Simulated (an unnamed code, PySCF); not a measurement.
Spin states of CrI4 (SMILES [I][Cr]([I])([I])[I]), each relaxed with B3LYP-D3(BJ)/def2-TZVP.
State 1 (charge 0, multiplicity 3):
```
atom    x (Å)    y (Å)    z (Å)
----  -------  -------  -------
Cr    -0.0107   0.0060  -0.0114
I      1.6377   1.2037  -1.4369
I      1.1833  -1.1781   1.8205
I     -1.2557  -1.6453  -1.3925
I     -1.6084   1.6435   0.9631
```
State 2 (charge 0, multiplicity 1):
```csv
atom,x (Å),y (Å),z (Å)
Cr,-0.0097,0.0067,-0.0114
I,1.6068,1.1643,-1.4631
I,1.1454,-1.1396,1.8360
I,-1.2170,-1.6132,-1.4184
I,-1.5793,1.6116,0.9998
```

Singlets are restricted, other states unrestricted; no spin–orbit coupling, no relativity up to Kr; see below for the cores.

Run with the unnamed code with Gaussian orbitals; PySCF for the dispersion terms. Each number belongs to the level named beside it. In def2 rows elements past Kr take small-core potentials, without spin–orbit coupling.

| level | energy of the multiplicity-1 state less that of the multiplicity-3 state (kcal/mol) |
|---|---|
| PBE-D4/def2-TZVPP | 31.37 |
| BLYP-D4/def2-TZVPP | 30.08 |
| B97M-V/def2-TZVPP | 37.98 |
| B3LYP/def2-TZVPP | 37.40 |
| B3LYP-D4/def2-TZVPP | 37.18 |
| PBE0-D3(BJ)/def2-TZVPP | 41.93 |
| CAM-B3LYP/def2-TZVPP | 40.85 |
| CAM-B3LYP-D4/def2-TZVPP | 40.76 |
| wB97M-V/def2-TZVPP | ___ |

Problem. Some entries are withheld; supply them.

Solution. 
- wB97M-V/def2-TZVPP, energy of the multiplicity-1 state less that of the multiplicity-3 state (kcal/mol): 39.33

Doubts at one or more of the structures used: a spin-contaminated determinant (B97M-V/def2-TZVPP, B3LYP/def2-TZVPP, B3LYP-D4/def2-TZVPP, PBE0-D3(BJ)/def2-TZVPP, CAM-B3LYP/def2-TZVPP, CAM-B3LYP-D4/def2-TZVPP, wB97M-V/def2-TZVPP).
